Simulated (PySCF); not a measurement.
In(H)(Cl)2(HOMe) (CH5Cl2InO), SMILES CO.[Cl][InH][Cl] (of its parts, which are bonded in the computed structure), neutral, multiplicity 1. Atoms are numbered in the order given.

```xyz
10

In    -0.5501     0.4147     0.1286
H     -2.0952     0.7372     0.7701
Cl     1.4637     0.9745     1.2342
Cl    -0.1653     0.1214    -2.2114
C      0.8260    -2.4883     0.9527
O     -0.1561    -1.8587     0.1362
H      0.9363    -3.5424     0.6590
H      0.4655    -2.4459     1.9880
H      1.7932    -1.9670     0.8943
H      0.0772    -1.9356    -0.8056
```
Charge 0, spin multiplicity 1.

Geometry: PBE0-D3(BJ)/def2-SVP. The def2 effective core potentials stand for the cores of In; spin–orbit coupling is left out.

Vertical ionisation energy (IE) and electron affinity (EA) in eV. Rows of orbital energies are one-electron estimates. Where ΔSCF, EOM or ADC give a negative EA the extra electron is unbound and the value depends on the basis.

```csv
level,IE,EA
"−ε(HOMO), −ε(LUMO), M06-2X/def2-TZVP (PySCF)",9.76,0.32
"−ε(HOMO), −ε(LUMO), PBE/def2-TZVP (PySCF)",7.08,2.02
```
